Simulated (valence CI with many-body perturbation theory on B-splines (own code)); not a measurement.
**Level structure of Bh35+**

Method: configuration interaction combined with many-body perturbation theory (CI+MBPT): four valence electrons over a frozen Dirac-Fock core [Xe] 4f14, a basis of 7 s, 7 p, 8 d, 6 f, 4 g, 1 h functions for each j, with the one-electron correlation potential Σ1 (screened to all orders), the two-electron term Σ2, the three-electron term Σ3, Breit, model QED; selected single and double excitations, second order for the rest, scaled by the run's own slope (own B-spline code, finite nucleus).

No measured spectrum was set against this ion. As an estimate, large intervals hold to a few tenths of a per cent, small ones and those within an open d or f shell to about a per cent. Excitations out of the core, of the other parity, are not computed and may begin above about 118 eV (a cautious bound); beyond it only levels of the ground parity were kept, without lifetimes.

Levels 1 to 34 of 34, with energies above the lowest level, (5d3/2^4) J=0. "Leading %" is the weight of the configuration and term that name the level; weights of strongly mixed levels are sums over their largest components and can fall short. In the jj column 3d3/2^4 stands for four electrons in 3d with j = 3/2. Lifetimes count E1, E2, E3, M1 and M2 decay at the calculated energies, and are blank where another channel may lead or the interval is too uncertain; long ones can be off by a factor of two.

| No. | Configuration | Term | J | E (eV) | Leading % | g | Lifetime | Leading jj |
| --- | --- | --- | --- | --- | --- | --- | --- | --- |
| 1 | 5d4 | 3P | 0 | 0.00 | 61 |  |  | 5d3/2^4 (99 %) |
| 2 | 5d4 | 5D | 1 | 27.06 | 55 | 1.498 | 4.05 μs | 5d3/2^3 5d5/2 (99 %) |
| 3 | 5d4 | 3F | 4 | 30.98 | 27 | 1.059 |  | 5d3/2^3 5d5/2 (99 %) |
| 4 | 5d4 | 5D | 2 | 31.74 | 27 | 1.185 | 660 μs | 5d3/2^3 5d5/2 (97 %) |
| 5 | 5d4 | 3F | 3 | 32.64 | 31 | 1.104 | 48.1 ms | 5d3/2^3 5d5/2 (98 %) |
| 6 | 5d4 | 5D | 2 | 56.75 | 58 | 1.331 | 2.41 μs | 5d3/2^2 5d5/2^2 (98 %) |
| 7 | 5d4 | 5D | 0 | 56.85 | 67 |  | 1.79 μs | 5d3/2^2 5d5/2^2 (99 %) |
| 8 | 5d4 | 3H | 4 | 57.99 | 40 | 1.142 | 4.01 μs | 5d3/2^2 5d5/2^2 (99 %) |
| 9 | 5d4 | 5D | 3 | 58.28 | 48 | 1.196 | 4.04 μs | 5d3/2^2 5d5/2^2 (97 %) |
| 10 | 5d4 | 3H | 5 | 59.71 | 66 | 1.087 | 8.18 μs | 5d3/2^2 5d5/2^2 (100 %) |
| 11 | 5d4 | 1I | 6 | 60.89 | 55 | 1.071 | 5.16 ms | 5d3/2^2 5d5/2^2 (100 %) |
| 12 | 5d4 | 3D | 1 | 60.92 | 45 | 1.045 | 4.37 μs | 5d3/2^2 5d5/2^2 (98 %) |
| 13 | 5d4 | 3F | 3 | 61.80 | 45 | 1.053 | 6.32 μs | 5d3/2^2 5d5/2^2 (99 %) |
| 14 | 5d4 | 3G | 4 | 62.33 | 51 | 1.036 | 19.6 μs | 5d3/2^2 5d5/2^2 (99 %) |
| 15 | 5d4 | 3F | 2 | 62.60 | 34 | 1.071 | 13.0 μs | 5d3/2^2 5d5/2^2 (99 %) |
| 16 | 5d4 | 3F | 2 | 66.30 | 53 | 0.970 | 3.68 μs | 5d3/2^2 5d5/2^2 (99 %) |
| 17 | 5d4 | 3F | 4 | 67.70 | 64 | 1.177 | 13.4 μs | 5d3/2^2 5d5/2^2 (99 %) |
| 18 | 5d4 | 1D | 2 | 71.39 | 50 | 1.092 | 57.9 μs | 5d3/2^2 5d5/2^2 (97 %) |
| 19 | 5d4 | 1S | 0 | 76.35 | 54 |  | 13.0 μs | 5d3/2^2 5d5/2^2 (95 %) |
| 20 | 5d4 | 5D | 4 | 87.81 | 42 | 1.183 | 1.98 μs | 5d3/2 5d5/2^3 (98 %) |
| 21 | 5d4 | 3F | 3 | 88.04 | 40 | 1.229 | 1.78 μs | 5d3/2 5d5/2^3 (99 %) |
| 22 | 5d4 | 3D | 1 | 89.50 | 44 | 1.052 | 1.46 μs | 5d3/2 5d5/2^3 (99 %) |
| 23 | 5d4 | 3G | 5 | 90.26 | 66 | 1.140 | 3.54 μs | 5d3/2 5d5/2^3 (100 %) |
| 24 | 5d4 | 3H | 6 | 90.63 | 55 | 1.089 | 4.27 μs | 5d3/2 5d5/2^3 (100 %) |
| 25 | 5d4 | 3F | 2 | 92.33 | 45 | 1.059 | 2.31 μs | 5d3/2 5d5/2^3 (98 %) |
| 26 | 5d4 | 3D | 3 | 93.00 | 36 | 1.088 | 3.04 μs | 5d3/2 5d5/2^3 (99 %) |
| 27 | 5d4 | 1S | 0 | 94.98 | 68 |  | 3.87 μs | 5d3/2 5d5/2^3 (94 %) |
| 28 | 5d4 | 3P | 1 | 96.94 | 86 | 1.393 | 2.57 μs | 5d3/2 5d5/2^3 (99 %) |
| 29 | 5d4 | 3F | 3 | 97.17 | 62 | 1.060 | 3.54 μs | 5d3/2 5d5/2^3 (100 %) |
| 30 | 5d4 | 1G | 4 | 97.53 | 62 | 1.055 | 3.36 μs | 5d3/2 5d5/2^3 (99 %) |
| 31 | 5d4 | 1D | 2 | 98.27 | 54 | 1.122 | 3.58 μs | 5d3/2 5d5/2^3 (96 %) |
| 32 | 5d4 | 3F | 4 | 120.74 | 45 | 1.174 |  | 5d5/2^4 (99 %) |
| 33 | 5d4 | 1D | 2 | 123.29 | 29 | 1.143 |  | 5d5/2^4 (98 %) |
| 34 | 5d4 | 3P | 0 | 130.27 | 57 |  |  | 5d5/2^4 (96 %) |

The ionisation energy to 5d3 2D_3/2 of the next ion comes out as 1198.8 eV (NIST: 1197 ± 5 eV (theoretical)). All 34 levels together are meant to be complete up to 117.75 eV.

Run time: the calculation behind this needed 3.6 min on one thread of Arm Neoverse N1. The host was shared, so the time is rough.
